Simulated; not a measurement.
Calculated with an electronic-structure code (gas phase, PBE0-D4/def2-TZVP geometries, no zero-point term in ΔE). CCSD(T)/CBS adds triple-zeta CCSD(T) − MP2 to the extrapolated MP2 energy (def2 sets, frozen cores). This one scheme is used for every species. DFT in def2-TZVPP. def2 core potentials past Kr. For Te outer-core shells are correlated without core-valence functions, which leaves a few kJ/mol of doubt a bond. One conformer a species, not always the lowest.

Reaction (formal exchange of groups at a Te–C bond): `CC(O)(O)[TeH]` + `FCCl` → `ClC[TeH]` + `CC(O)(O)F`

Is it downhill or uphill in electronic energy at CCSD(T)/CBS, and by how much? (An estimate is asked.)

The program gave: Downhill: ΔE = -16.2 kcal/mol.

What do these levels give: PBE-D4, r2SCAN-D4, r2SCAN, MP2/def2-TZVPP, CCSD(T)/def2-TZVPP, HF/CBS(def2)? (An estimate is asked.)

The calculation gave: PBE-D4 -12.7, r2SCAN-D4 -14.7, r2SCAN -14.9, MP2/def2-TZVPP -16.1, CCSD(T)/def2-TZVPP -16.4, HF/CBS(def2) -20.7 kcal/mol.

Largest T1 diagnostic among the species: 0.012.

In def2-TZVPP, CCSD(T) changes the Hartree–Fock value by +4.4 kcal/mol (the triples alone add +1.1 kcal/mol) and MP2 changes it by +4.7 kcal/mol. From PBE to PBE0 (25 % exact exchange), in def2-TZVPP and without D4, ΔE moves by −2.5 kcal/mol.

Wall times of runs on species here (5 to 11 atoms): PBE-D4/def2-TZVPP single point (4 runs), 0.7 to 3.1 s each; PBE0-D4/def2-TZVP vibrational analysis (3 runs), 9.5 s to 3.1 min each. They ran on 2 to 4 threads of Arm Neoverse V1 or Arm Neoverse V2. The hosts were shared with other jobs. The program was a development build.
